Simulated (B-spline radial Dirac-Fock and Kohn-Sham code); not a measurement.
Calculated with an atomic code on a B-spline grid, using Dirac-Fock energy differences between relaxed states, corrected for Breit and QED terms. No correlation.

Q: Identify the element and charge state from the binding energies below (tabulated ground configuration; the least bound level is included).

```
level  binding energy (eV)
    K             178216.7
   L2              38843.0
   M1              14164.6
   M2              13698.7
   M4              10827.0
   N1               6860.8
 N2,3               6139.1
```

A: Hs⁷⁴⁺: Z = 108 with 34 electrons, [Ar] 3d10 4s2 4p4. The hydrogen-like estimate √(E/Ry) = 114.4 for the K level lies 6.4 above Z (screening lowers it, relativity raises it); the outermost level, at 6139.1 eV, fixes the charge.

Q: An atom or ion in its tabulated ground configuration has these computed binding energies (the last is its least bound level). Which is it?

| level | binding energy (eV) |
| --- | --- |
| K | 81027.3 |
| L1 | 14666.1 |
| M2 | 3453.5 |
| N4 | 648.0 |
| N6 | 376.7 |
| N7 | 372.9 |
| O2,3 | 321.5 |

A: Au¹⁴⁺: Z = 79 with 65 electrons, [Kr] 4d10 4f14 5s2 5p3. The hydrogen-like estimate √(E/Ry) = 77.2 for the K level lies 1.8 below Z (screening lowers it, relativity raises it); the outermost level, at 321.5 eV, fixes the charge.
